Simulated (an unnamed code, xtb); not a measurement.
System: C2H6 (charge +1, doublet). It need not be the lowest isomer of its formula. SMILES: [CH3+].[CH3] (formal only: at the HF, DFT and MP2 levels this is the ethane radical cation, with two equivalent CH3 groups sharing the charge across a long one-electron C-C bond).

Atoms: C1, C2, H3, H4, H5, H6, H7, H8. Bonds besides the long C1-C2 contact: C1-H3, C1-H4, C1-H5, C2-H6, C2-H7, C2-H8.

Optimised bond lengths (Å) and angles (degrees) at several levels: GFN-FF with xtb; HF/def2-TZVP with the unnamed code; r2SCAN/def2-TZVP with the unnamed code; B3LYP-D3(BJ)/def2-TZVP with the unnamed code; PBE0/def2-TZVP with the unnamed code; wB97X-V/def2-TZVP with the unnamed code; MP2/def2-TZVP with the unnamed code. The other levels were started from the B3LYP-D3(BJ) structure (D3d). At PBE0 the threefold symmetry is lost and the three H atoms of a CH3 group are no longer all equivalent, so that column holds for the bond and angle named, not for all of them. GFN-FF does not keep the C-C bond: the two groups move apart and flatten, so its column describes a nearly free planar CH3.

```tsv
coordinate	GFN-FF	HF/def2-TZVP	r2SCAN/def2-TZVP	B3LYP-D3(BJ)/def2-TZVP	PBE0/def2-TZVP	wB97X-V/def2-TZVP	MP2/def2-TZVP
C1-H3	1.080	1.075	1.087	1.085	1.086	1.089	1.085
H3-C1-H4	120.0	118.0	118.3	118.3	117.7	117.9	118.1
```
